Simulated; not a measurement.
Reactions of AlFH4SSi, SMILES `[F][Al]([SiH3])[SH]`.

Isolated molecules relaxed with PBE0-D4/def2-TZVP; ΔE leaves out vibrations. CCSD(T)/CBS is the MP2 limit (def2-TZVPP, def2-QZVPP) plus CCSD(T) − MP2 in def2-TZVPP, frozen cores. This one scheme is used for every species, atoms too. DFT in def2-TZVPP. Open shells (•) are unrestricted, without spin–orbit coupling. Spin–orbit coupling would lower the free atoms: a little for Al, F, S, Si. Elements past krypton have def2 core potentials. Bonds to Ge, Sn are less sure, by a few kJ/mol each and by 10 to 20 or more in all where they break to atoms, as the def2 sets lack core-valence functions. Scalar relativity is left out up to krypton. Each species was taken in one conformer, which may not be the lowest.

```json
{"reaction": "`[F][Al]([SiH3])[SH]` + `CO[SiH](Cl)O[SiH3]` → `[SiH3]O[SiH](Cl)O[SiH3]` + `[CH3][Al]([F])[SH]`", "CCSD/CBS(def2) (kJ/mol)": "-202", "B2PLYP (kJ/mol)": "-199", "CCSD(T)/CBS(def2) (kJ/mol)": "-200"}
{"reaction": "`[F][Al]([SiH3])[SH]` + `C=CC(N)=O` → `C=[CH][Al]([F])[SiH3]` + `NC(=O)S`", "CCSD/CBS(def2) (kJ/mol)": "133", "B2PLYP (kJ/mol)": "128", "CCSD(T)/CBS(def2) (kJ/mol)": "130"}
{"reaction": "`[F][Al]([SiH3])[SH]` + NH₃ → `[NH2][Al]([F])[SiH3]` + H₂S", "CCSD/CBS(def2) (kJ/mol)": "19", "B2PLYP (kJ/mol)": "17", "CCSD(T)/CBS(def2) (kJ/mol)": "21"}
{"reaction": "`[F][Al]([SiH3])[SH]` + H₂ → `[SiH3][AlH][SH]` + H–F", "CCSD/CBS(def2) (kJ/mol)": "165", "B2PLYP (kJ/mol)": "171", "CCSD(T)/CBS(def2) (kJ/mol)": "167"}
{"reaction": "`[F][Al]([SiH3])[SH]` + `C[S][SnH2][Cl]` → `C[S][Al]([F])[SiH3]` + `[SH][SnH2][Cl]`", "CCSD/CBS(def2) (kJ/mol)": "9", "B2PLYP (kJ/mol)": "8", "CCSD(T)/CBS(def2) (kJ/mol)": "9"}
{"reaction": "`[F][Al]([SiH3])[SH]` + `[NH2][Ge][OH]` → `[NH2][Ge][O][SiH3]` + `[F][AlH][SH]`", "CCSD/CBS(def2) (kJ/mol)": "-99", "B2PLYP (kJ/mol)": "-100", "CCSD(T)/CBS(def2) (kJ/mol)": "-97"}
{"reaction": "`[F][Al]([SiH3])[SH]` → Al• + F• + 4 H• + S• + Si•", "CCSD/CBS(def2) (kJ/mol)": "2475", "B2PLYP (kJ/mol)": "2453", "CCSD(T)/CBS(def2) (kJ/mol)": "2507"}
{"reaction": "`[F][Al]([SiH3])[SH]` + `[OH][Al]([F])[Cl]` → `[OH][Al]([F])[SiH3]` + `[F][Al]([SH])[Cl]`", "CCSD/CBS(def2) (kJ/mol)": "-4", "B2PLYP (kJ/mol)": "-5", "CCSD(T)/CBS(def2) (kJ/mol)": "-4"}
{"reaction": "`[F][Al]([SiH3])[SH]` → `F[SiH2][S][AlH2]`", "CCSD/CBS(def2) (kJ/mol)": "-4", "B2PLYP (kJ/mol)": "-2", "CCSD(T)/CBS(def2) (kJ/mol)": "-4"}
{"reaction": "`[F][Al]([SiH3])[SH]` + H–F → `[F][Al]([F])[SiH3]` + H₂S", "CCSD/CBS(def2) (kJ/mol)": "-73", "B2PLYP (kJ/mol)": "-78", "CCSD(T)/CBS(def2) (kJ/mol)": "-70"}
```

Largest T1 diagnostic: 0.018, for Al•.

Wall times of runs on species here (2 to 13 atoms): PBE0-D4/def2-TZVPP single point (24 runs), 0.05 to 11 s each on 2 to 4 threads, plus one NVIDIA H100 GPU for 2 of the runs; MP2/def2-QZVPP single point (18 runs), 3.6 to 30 s each on 2 to 4 threads, plus one NVIDIA H100 GPU for 3 of the runs; PBE0-D4/def2-TZVP relaxation (24 runs), 0.15 to 74 s each on 2 to 4 threads, plus one NVIDIA H100 GPU for 2 of the runs; PBE0-D4/def2-TZVP vibrational analysis (20 runs), 0.15 s to 5.9 min each on 2 to 4 threads. They ran on various AMD EPYC, Arm Neoverse and Intel Xeon processors (where recorded). Some hosts and some GPUs were shared, so the times are rough. The program was a development build.
